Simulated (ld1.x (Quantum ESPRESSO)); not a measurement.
PBE ultrasoft dataset for aluminium (Al), scalar-relativistic all-electron reference.

ld1.x (Quantum ESPRESSO) 7.5 was run on this input:

```
&input
   title='Al', zed=13., rel=1, dft='PBE', iswitch=3,
   config='[Ne] 3s1.5 3p1.5 3d-2',
   nld=3, rlderiv=2.85, eminld=-3.0, emaxld=5.0, deld=0.02
 /
 &inputp
   pseudotype=3, tm=.true., lloc=-1, rcloc=1.95,
   nlcc=.false.,
   which_augfun='PSQ', rmatch_augfun_nc=.true.,
   file_pseudopw='Al.UPF', file_wfcaegen='ae.wfc', file_wfcncgen='nc.wfc', file_beta='beta', file_chi='chi', file_wfcusgen='us.wfc'
 /
6
3S  1  0   1.50   0.00  2.00  2.35  0.0
3S  1  0   0.00   0.70  2.00  2.35  0.0
3P  2  1   1.50   0.00  1.90  2.30  0.0
3P  2  1   0.00   0.15  1.90  2.30  0.0
3D  3  2  -2.00   0.40  1.95  2.60  0.0
3D  3  2  -2.00   1.10  1.95  2.60  0.0
 &test
   configts(1)='3s1.5 3p1.5'
 /
```

Command:

```bash
ld1.x < Al.in > Al.out
```

Resulting log (shortened: banner, matrices, multipoles, cross overlaps and the repeated all-electron block are left out):

```
Program LD1 v.7.5
     --------------------------- All-electron run ----------------------------

     Al
     scalar relativistic calculation

     atomic number is 13.00
     dft =PBE   lsd =0 sic =0 latt =0  beta=0.20 tr2=1.0E-14
     Exchange-correlation= PBE
                           (   1   4   3   4   0   0   0)
     mesh =1135 r(mesh) = 100.48924 a.u. xmin = -7.00 dx = 0.01250
     1 Ry =  13.60569312 eV, c = 137.03599908

     n l     nl                  e(Ry)          e(Ha)          e(eV)
     1 0     1S 1( 2.00)      -111.1375       -55.5687     -1512.1024
     2 0     2S 1( 2.00)        -8.0184        -4.0092      -109.0960
     2 1     2P 1( 6.00)        -5.1867        -2.5933       -70.5686
     3 0     3S 1( 1.50)        -0.6013        -0.3006        -8.1808
     3 1     3P 1( 1.50)        -0.2234        -0.1117        -3.0398

     final scf error:  8.7E-15 reached in  24 iterations

     Etot =    -485.183320 Ry,    -242.591660 Ha,   -6601.255363 eV

     Ekin =     486.066263 Ry,     243.033132 Ha,    6613.268416 eV
     Encl =   -1159.628875 Ry,    -579.814438 Ha,  -15777.554611 eV
     Eh   =     225.191791 Ry,     112.595895 Ha,    3063.890401 eV
     Exc  =     -36.812499 Ry,     -18.406250 Ha,    -500.859569 eV

     normalization and overlap integrals

     s(1S/1S) =  1.000000  <r> =   0.1202  <r2> =    0.0195  r(max) =   0.0779
     s(2S/2S) =  1.000000  <r> =   0.6259  <r2> =    0.4698  r(max) =   0.4954
     s(2P/2P) =  1.000000  <r> =   0.6031  <r2> =    0.4625  r(max) =   0.4264
     s(3S/3S) =  1.000000  <r> =   2.5180  <r2> =    7.3961  r(max) =   2.0856
     s(3P/3P) =  1.000000  <r> =   3.3592  <r2> =   13.5582  r(max) =   2.6118

     ------------------------ End of All-electron run ------------------------

     --------------------- Generating US pseudopotential ---------------------

      Generating local potential from pseudized AE potential:
      Matching radius rcloc =   1.9500

      Local pseudo, rcloc= 1.935 Estimated cut-off energy=     6.28 Ry
      Wfc-us  3S rcutus= 2.363  Estimated cut-off energy=     8.26 Ry
      Wfc-us  3S rcutus= 2.363  Estimated cut-off energy=    11.88 Ry
      Wfc-us  3P rcutus= 2.305  Estimated cut-off energy=    13.83 Ry
      Wfc-us  3P rcutus= 2.305  Estimated cut-off energy=    14.45 Ry
      Wfc-us  3D rcutus= 2.612  Estimated cut-off energy=    15.90 Ry
      Wfc-us  3D rcutus= 2.612  Estimated cut-off energy=    17.34 Ry

     Q pseudized with Bessel functions
     Expected ecutrho=     134.0734 due to l1=  2   l2=  2

     ------------------- End of pseudopotential generation -------------------

     Computing logarithmic derivative in   2.83295
     Computing logarithmic derivative in   2.83295
     Computing the partial wave expansion
     R is outside the sphere for l=    0 j= 0.00
     R is outside the sphere for l=    0 j= 0.00
     R is outside the sphere for l=    1 j= 0.00
     R is outside the sphere for l=    1 j= 0.00
     R is outside the sphere for l=    2 j= 0.00
     R is outside the sphere for l=    2 j= 0.00

     ---------------------- Testing the pseudopotential ----------------------

     Al
     scalar relativistic calculation

     atomic number is 13.00   valence charge is  3.00
     dft =PBE   lsd =0 sic =0 latt =0  beta=0.20 tr2=1.0E-14
     mesh =1135 r(mesh) = 100.48924 xmin = -7.00 dx = 0.01250

     n l     nl             e AE (Ry)        e PS (Ry)    De AE-PS (Ry)
     1 0     3S   1( 1.50)       -0.60128       -0.60128        0.00000
     2 1     3P   1( 1.50)       -0.22342       -0.22342        0.00000

     eps = 5.7E-16  iter =  3

     Etot =    -485.183320 Ry,    -242.591660 Ha,   -6601.255363 eV
     Etotps =    -3.691044 Ry,      -1.845522 Ha,     -50.219213 eV

     Ekin =       1.443378 Ry,       0.721689 Ha,      19.638163 eV
     Encl =      -7.305517 Ry,      -3.652758 Ha,     -99.396616 eV
     Ehrt =       2.790174 Ry,       1.395087 Ha,      37.962251 eV
     Ecxc =      -1.157876 Ry,      -0.578938 Ha,     -15.753711 eV
     Epseu=       0.538797 Ry,       0.269398 Ha,       7.330701 eV

     ---------------------- End of pseudopotential test ----------------------
```

Generation and configuration tests took about 3.1 s on one core of a shared server CPU.
